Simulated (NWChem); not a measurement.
System: CH4AlF3O; SMILES of its parts CO.[F][Al]([F])[F]

NWChem input:

```
start job
memory heap 200 mb stack 900 mb global 1100 mb
geometry units angstroms noautosym nocenter noautoz
  Al    -0.061780     0.608253     0.016253
  F      1.473529     1.162235    -0.325153
  F     -0.841433     1.272154     1.317535
  F     -1.013920     0.141224    -1.266275
  C     -0.016667    -2.336125    -0.054383
  O      0.568946    -1.154040     0.564126
  H      0.159630    -2.327640    -1.131305
  H     -1.085115    -2.278582     0.143306
  H      0.410813    -3.222331     0.417606
  H      1.534006    -1.132818     0.431597
end
basis spherical
  * library 6-31g*
end
dft
  xc hfexch
  iterations 150
end
property
  efieldgrad
end
task dft property
```

All runs use the structure optimised with B3LYP/6-31G* (spherical d).

Vzz is the largest principal value of the second derivative of the potential at the nucleus (NWChem prints the opposite sign); η is the asymmetry. Non-relativistic.

Atoms are numbered as in the input.

### Question
Predict the main results of this run. (Hartree-Fock/6-31G* (spherical d).) Quantities: Vzz Al1 (a.u.); η Al1; Vzz O6 (a.u.); η O6.

### Answer
| Quantity | Result |
|---|---|
| Vzz Al1 (a.u.) | 0.538 |
| η Al1 | 0.06 |
| Vzz O6 (a.u.) | -1.695 |
| η O6 | 0.73 |
